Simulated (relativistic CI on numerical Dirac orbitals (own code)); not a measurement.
# One change at a time: Fm⁸¹⁺

Base calculation: Dirac-Coulomb-Breit CI, separate exchange-only KLI orbitals for each configuration, a model potential for QED, unscaled Slater integrals.

CI space (outside the closed core [Ne]): 3s2.3p6.3d, 3s2.3p5.3d2, 3s.3p6.3d2, 3s2.3p6.4s, 3s2.3p6.4p, 3s2.3p6.4d, 3s2.3p5.3d.4s, 3s2.3p6.4f, 3s2.3p5.3d.4p, 3s2.3p5.3d.4d, 3s2.3p5.3d.4f, 3s.3p6.3d.4s, 3s2.3p6.5s, 3s2.3p6.5p, 3s.3p6.3d.4p, 3p6.3d2.4p, 3s2.3p6.5d, 3s2.3p6.5f, 3s2.3p6.5g, 3s.3p6.3d.4d, 3p6.3d3, 3p5.3d4, 3p5.3d3.4s, 3p6.3d2.4s, 3p5.3d2.4s2, 3p6.3d2.4d, 3p5.3d3.4d, 3p5.3d2.4s.4d. Double excitations out of closed p, d and f shells are left out; levels of such configurations are missing from the list, as are those of other unlisted configurations, and high levels can miss mixing partners. These lack a partner that the ground configuration has and come out too high: 3s2.3p5.3d.4p, 3s2.3p5.3d.4f.

The lowest level and the first level of each name with at least 55 % of one term (blank where a level has no safe partner in the second run):

| Level | Base (eV) | Shift (eV) |
| --- | --- | --- |
| 3s2.3p6.3d 2D_3/2 | 0.00 | 0.00 |
| 3s2.3p6.3d 2D_5/2 | 312.31 | -312.31 |
| 3s2.3p5.3d2 4D°_1/2 | 386.83 | -69.42 |
| 3s2.3p5.3d2 4G°_9/2 | 686.59 | -353.38 |
| 3s2.3p5.3d2 2H°_11/2 | 701.76 |  |
| 3s2.3p5.3d2 2G°_9/2 | 728.57 |  |
| 3s2.3p5.3d2 2F°_5/2 | 766.07 |  |
| 3s2.3p5.3d2 2P°_1/2 | 774.47 | -416.17 |
| 3s2.3p5.3d2 4G°_11/2 | 997.02 |  |
| 3s2.3p5.3d2 2H°_9/2 | 2257.38 | -1892.28 |
| 3s.3p6.3d2 4F_3/2 | 2298.83 | -1693.19 |
| 3s.3p6.3d2 4F_7/2 | 2605.85 | -2000.21 |
| 3s.3p6.3d2 4P_3/2 | 2621.69 | -1994.76 |
| 3s.3p6.3d2 2G_9/2 | 2629.72 |  |

At this charge energies of transitions that change n are usually good to better than 1 %, and those within a shell (Δn = 0) to a few per cent.

(1) One thing was changed in a second run, which moved the levels as shown. Which?
A. P86 correlation estimate
B. non-relativistic limit
C. configuration mixing switched off
D. QED terms removed
E. Breit term removed

## Answers

(1) B. Non-relativistic limit. Without relativity the fine structure collapses and s electrons lose their extra binding.

LS names give the leading component of a level, which can be under half, so a name can repeat, a term be missing and a line seem to break the LS rules.

Of two timed runs behind this, the shorter needed 1.3 s of wall time and the longer 2.3 s, on one thread of Intel Xeon 6975P-C (Granite Rapids). The hosts were shared, so the times are rough.
